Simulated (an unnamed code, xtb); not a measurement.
Isomers of CH3BBrClSi in order of energy

10 gas-phase structures of CH3BBrClSi, found in a search over its isomers (lower ones may exist). Each was relaxed with GFN2-xTB; where two conformers were screened, the lower at r2SCAN-D4/def2-SVP is listed:

A. `Cl/[SiH]=C/BBr`, a singlet
B. `ClB/C=[SiH]\Br`, a singlet
C. `B/C=[Si](/Cl)Br`, a singlet
D. `Cl[SiH2]C=BBr`, a singlet
E. `ClB=C[SiH2]Br`, a singlet
F. `[SiH2]=CB(Cl)Br`, a singlet
G. `ClB/C=[SiH]/Br`, a singlet
H. `B/C=[Si](\Cl)Br`, a singlet
I. `B=C[SiH](Cl)Br`, a singlet
J. `Cl/[SiH]=C\BBr`, a singlet

Q: Estimate their order in r2SCAN-D4/def2-SVP energy at these geometries, lowest first.

A: Calculated order at r2SCAN-D4/def2-SVP: G (0.0), F (0.4), B (0.6), I (0.8), A (2.0), J (2.1), E (3.0), D (4.8), C (5.6), H (5.9) kcal/mol. Less than 1 kcal/mol parts G and F; F and B; B and I; A and J; J and E; D and C; C and H, so the order within those pairs means little. CCSD(T)/def2-SVP + ΔMP2/def2-TZVPP after further relaxation puts I lowest instead.

Energies above the lowest of each column, in kcal/mol; the last columns are at B3LYP/6-31G* geometries and were run for some of them only (a dash: not run or not comparable):

```json
{"structure": "G", "GFN2-xTB": "9.1", "HF/STO-3G": "11.7", "r2SCAN-D4/def2-SVP": "0.0", "B3LYP/6-31G*": "0.0", "CCSD(T)/def2-SVP + ΔMP2/def2-TZVPP": "1.9"}
{"structure": "F", "GFN2-xTB": "10.7", "HF/STO-3G": "9.5", "r2SCAN-D4/def2-SVP": "0.4", "B3LYP/6-31G*": "5.8", "CCSD(T)/def2-SVP + ΔMP2/def2-TZVPP": "–"}
{"structure": "B", "GFN2-xTB": "9.4", "HF/STO-3G": "12.3", "r2SCAN-D4/def2-SVP": "0.6", "B3LYP/6-31G*": "2.1", "CCSD(T)/def2-SVP + ΔMP2/def2-TZVPP": "3.6"}
{"structure": "I", "GFN2-xTB": "9.9", "HF/STO-3G": "4.4", "r2SCAN-D4/def2-SVP": "0.8", "B3LYP/6-31G*": "2.7", "CCSD(T)/def2-SVP + ΔMP2/def2-TZVPP": "0.0"}
{"structure": "A", "GFN2-xTB": "0.0", "HF/STO-3G": "10.7", "r2SCAN-D4/def2-SVP": "2.0", "B3LYP/6-31G*": "–", "CCSD(T)/def2-SVP + ΔMP2/def2-TZVPP": "–"}
{"structure": "J", "GFN2-xTB": "3.2", "HF/STO-3G": "11.5", "r2SCAN-D4/def2-SVP": "2.1", "B3LYP/6-31G*": "–", "CCSD(T)/def2-SVP + ΔMP2/def2-TZVPP": "–"}
{"structure": "E", "GFN2-xTB": "9.1", "HF/STO-3G": "13.0", "r2SCAN-D4/def2-SVP": "3.0", "B3LYP/6-31G*": "–", "CCSD(T)/def2-SVP + ΔMP2/def2-TZVPP": "–"}
{"structure": "D", "GFN2-xTB": "12.0", "HF/STO-3G": "0.0", "r2SCAN-D4/def2-SVP": "4.8", "B3LYP/6-31G*": "–", "CCSD(T)/def2-SVP + ΔMP2/def2-TZVPP": "–"}
{"structure": "C", "GFN2-xTB": "10.9", "HF/STO-3G": "16.2", "r2SCAN-D4/def2-SVP": "5.6", "B3LYP/6-31G*": "–", "CCSD(T)/def2-SVP + ΔMP2/def2-TZVPP": "–"}
{"structure": "H", "GFN2-xTB": "10.8", "HF/STO-3G": "17.2", "r2SCAN-D4/def2-SVP": "5.9", "B3LYP/6-31G*": "–", "CCSD(T)/def2-SVP + ΔMP2/def2-TZVPP": "–"}
```

CCSD(T)/def2-SVP + ΔMP2/def2-TZVPP puts I lowest of those it was run on; GFN2-xTB picks A, HF/STO-3G picks D, r2SCAN-D4/def2-SVP picks G, B3LYP/6-31G* picks G. CCSD(T)/def2-SVP + ΔMP2/def2-TZVPP orders those it was run on as I (0.0), G (1.9), B (3.6) kcal/mol. Some further structures that were screened fall inside this span and aren't listed. Flexible structures stand in one conformer each, not always the lowest. Frequencies (B3LYP/6-31G*) were run for B, G, I alone. The ΔMP2 step shifts differences by up to 5.4 kcal/mol, which makes them less sure. ΔMP2 is the change of the MP2 energy from the smaller to the larger basis.

Over these structures GFN2-xTB departs from r2SCAN-D4/def2-SVP by 2.9 kcal/mol on average once a common shift is removed. The r2SCAN-D4/def2-SVP energy: about 2 s on a shared host (unnamed code, xtb 6.7.1 (Pople sets with spherical d functions)).

Hardware used for the timed runs behind this: 2 threads of Arm Neoverse V2. The machines were shared with other jobs. The unnamed code was a development build.
